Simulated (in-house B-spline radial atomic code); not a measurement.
What moves the levels of Cf ([Rn] 5f10 7s2)? Computed with a B-spline radial code for spherical atoms: Dirac-Hartree-Fock, average of configuration, Fermi nucleus of rms radius 5.84348 fm.

Baseline run (computed): total energy -33059.3775 hartree, 1s1/2 at -4997 hartree, 7s1/2 at -5.4089 eV with <r> = 4.237 bohr.

Scaling the speed of light c (a factor of 100 is close to the non-relativistic limit):

| c/c0 | ΔE (hartree) | 7s1/2 level (eV) | 7s1/2 <r> (bohr) |
| --- | --- | --- | --- |
| 0.9 | -1160 | -5.89789 | 3.947 |
| 0.98 | -187.02 | -5.47963 | 4.191 |
| 1.02 | 170.45 | -5.34676 | 4.28 |
| 3 | 2967.2 | -4.56702 | 4.944 |
| 100 | 3243.6 | -4.50725 | 5.007 |

Changing the nucleus:

```tsv
nucleus	ΔE (eV)
Gaussian nucleus of rms radius 5.84348 fm	-9.36
uniform spherical nucleus of rms radius 5.84348 fm	1.87
Gaussian nucleus of rms radius 0.01 fm	-910
Fermi nucleus of rms radius 5.7266 fm	-24.9
Fermi nucleus of rms radius 5.9604 fm	25.1
```

A larger nucleus binds the electrons less, roughly as the density at the nucleus times the change of the nuclear <r²>. At equal rms radius the shape enters only through higher moments. A radius of 0.01 fm is nearly a point.

(1) The nuclear charge is raised by 0.1. What does the Hellmann-Feynman theorem predict for the energy, and what is found?

## Answers

(1) dE/dZ ≈ -Σ<1/r>, which is -884.913 at the start and -886.613 at the end; their mean times 0.1 is -88.576 hartree, and the two runs differ by -88.552 hartree. The gap comes from the finite nucleus, inside which the potential is weaker than 1/r.

Cost: 12 timed runs behind this took 1.7 to 3.8 s of wall time each (median 2.4 s), on one thread (processor not recorded).
